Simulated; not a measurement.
Cl$_{3}$Pb, charge -1, singlet, geometry from GFN2-xTB (such geometries of metal compounds can be far from the true shape) (core potentials on Pb) (a gas-phase anion), with bond 4-1 at 1.25 times its length.

The input:
Input:
```yaml
crystal:
  periodic: [false, false, false]
  atoms:
    - {symbol: Pb, position_ang: [-0.00361800, 0.00715892, 0.42408556]}
    - {symbol: Cl, position_ang: [2.27112670, -0.56342976, -0.65322014]}
    - {symbol: Cl, position_ang: [-0.64852821, 2.22612561, -0.72521865]}
    - {symbol: Cl, position_ang: [-2.00552917, -2.12332360, -0.93995936]}
basis:
  gaussian:
    orbitals: def2-TZVP
hamiltonian:
  xc: hf
total_charge: -1
scf: {lower_state_search: off}
magnetization: {spin_polarized: true}
```

### Question
What does this run give for the number of basis functions, total energy?

### Answer

- number of basis functions = 161
- total energy = -1570.5957 Eh
